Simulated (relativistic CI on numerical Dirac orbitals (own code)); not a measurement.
**Electric-dipole transitions in Hs XI**

Computed by Dirac-Coulomb-Breit CI, separate exchange-only KLI orbitals for each configuration, model QED, unscaled Slater integrals (own radial code, finite nucleus).

CI space (outside the closed core [Xe] 4f14 5d10): 5f¹²6s²6p⁶, 5f¹³6s²6p⁵, 5f¹²6s²6p⁵6d, 5f¹³6s6p⁶, 5f¹¹6s²6p⁶6d, 5f¹²6s6p⁶6d, 5f¹²6s²6p⁵7s, 5f¹¹6s²6p⁶5g, 5f¹¹6s²6p⁶7s, 5f¹²6s²6p⁵6g, 5f¹²6s6p⁶6f, 5f¹²6s²6p⁵7d, 5f¹³6p⁶6d, 5f¹³6p⁶7s, 5f¹³6p⁶5g, 5f¹⁴6p⁶, 5f¹⁴6p⁵6d, 5f¹⁴6p⁵7s. Double excitations out of closed p, d and f shells are left out; levels of such configurations are missing from the list, as are those of other unlisted configurations, and high levels can miss mixing partners.

| λ vac (nm) | Lower | Upper | A (s⁻¹) | E lower (eV) | E upper (eV) |
| --- | --- | --- | --- | --- | --- |
| 18.568 | 5f¹³6s²6p⁵ ³F4 [1] | 5f¹²6s²6p⁵6d ³G°5 [273] | 3.20e+10 | 0.0000 | 66.7739 |
| 18.678 | 5f¹³6s²6p⁵ ³G5 [3] | 5f¹²6s²6p⁵6d ³H°6 [278] | 1.45e+10 | 0.5019 | 66.8820 |
| 18.708 | 5f¹³6s²6p⁵ ³G5 [3] | 5f¹²6s²6p⁵6d ³G°5 [273] | 1.94e+10 | 0.5019 | 66.7739 |
| 19.162 | 5f¹³6s²6p⁵ ³F4 [1] | 5f¹²6s²6p⁵6d ³F°4 [212] | 1.41e+10 | 0.0000 | 64.7046 |
| 19.227 | 5f¹³6s²6p⁵ ³G5 [3] | 5f¹²6s²6p⁵6d ³G°5 [221] | 1.65e+10 | 0.5019 | 64.9864 |
| 19.227 | 5f¹³6s²6p⁵ ³F4 [1] | 5f¹²6s²6p⁵6d ³G°5 [204] | 1.13e+10 | 0.0000 | 64.4840 |
| 19.273 | 5f¹³6s²6p⁵ ¹F3 [2] | 5f¹²6s²6p⁵6d ³F°4 [202] | 1.58e+10 | 0.0967 | 64.4275 |
| 19.282 | 5f¹³6s²6p⁵ ³G5 [3] | 5f¹²6s²6p⁵6d ³H°6 [214] | 3.62e+10 | 0.5019 | 64.8036 |
| 19.327 | 5f¹³6s²6p⁵ ³F4 [1] | 5f¹²6s²6p⁵6d ³F°4 [192] | 1.32e+10 | 0.0000 | 64.1513 |
| 19.353 | 5f¹³6s²6p⁵ ³G4 [7] | 5f¹²6s²6p⁵6d ³G°4 [358] | 2.58e+10 | 5.9452 | 70.0105 |
| 19.435 | 5f¹³6s²6p⁵ ³G4 [7] | 5f¹²6s²6p⁵6d ³G°4 [352] | 2.31e+10 | 5.9452 | 69.7400 |
| 19.444 | 5f¹³6s²6p⁵ ³G5 [3] | 5f¹²6s²6p⁵6d ³G°5 [197] | 3.84e+10 | 0.5019 | 64.2662 |
| 19.571 | 5f¹³6s²6p⁵ ³F4 [1] | 5f¹²6s²6p⁵6d ³G°5 [170] | 1.63e+10 | 0.0000 | 63.3520 |
| 19.586 | 5f¹³6s²6p⁵ ³F4 [1] | 5f¹²6s²6p⁵6d ³F°4 [166] | 1.30e+10 | 0.0000 | 63.3009 |
| 22.463 | 5f¹²6s²6p⁶ ³F4 [13] | 5f¹²6s²6p⁵6d ³F°3 [398] | 5.24e+10 | 16.7227 | 71.9170 |
| 22.518 | 5f¹²6s²6p⁶ ³H6 [9] | 5f¹²6s²6p⁵6d ³G°5 [273] | 6.64e+10 | 11.7144 | 66.7739 |
| 22.525 | 5f¹²6s²6p⁶ ³H5 [12] | 5f¹²6s²6p⁵6d ³G°4 [380] | 4.64e+10 | 15.9606 | 71.0040 |
| 22.615 | 5f¹²6s²6p⁶ ³F3 [14] | 5f¹²6s²6p⁵6d ³F°3 [395] | 6.13e+10 | 16.9325 | 71.7561 |
| 22.648 | 5f¹²6s²6p⁶ ¹D2 [11] | 5f¹²6s²6p⁵6d ³F°2 [345] | 3.85e+10 | 14.7209 | 69.4640 |
| 22.692 | 5f¹²6s²6p⁶ ³F4 [10] | 5f¹²6s²6p⁵6d ⁵D°4 [286] | 2.48e+10 | 12.4969 | 67.1337 |

Terms are leading LS components. Brackets give the number of a level in order of energy, since labels repeat. The list gives strong lines, with weight on those to low levels, without lines whose two gauges differ by over a factor of 2.5, among the lowest 400 of 3976 levels, so that lines to higher ones, which can be the strongest, are missing. Levels whose partners in the same complex of configurations lie outside the list can be far off, and so can their lines. Rates are taken at the computed energies, electric ones in the length gauge.

At this charge transitions that keep the count of f electrons are usually good to a few per cent. Terms inside the open d or f shell come out 10 to 20 % too wide with unscaled integrals. Levels and lines within the n = 5 or 6 shells can be off by up to 10 % or somewhat more, and those that change n by about 2 %, since core polarisation is missing. Levels that differ in their count of f electrons can be misplaced by several ten thousand cm⁻¹, since the correlation energy of f electrons is missing or only estimated; rates across such gaps can be off by orders of magnitude. The computed lowest level isn't the tabulated ground level, which NIST ASD gives as 5f12 3H6; for such ions that label comes from theory and may be the wrong one.

LS names give the leading component of a level, which can be under half, so a name can repeat, a term be missing and a line seem to break the LS rules.

Cost: the run behind this needed 6 s of wall time on one thread of Arm Neoverse V1. The host was shared with other jobs.
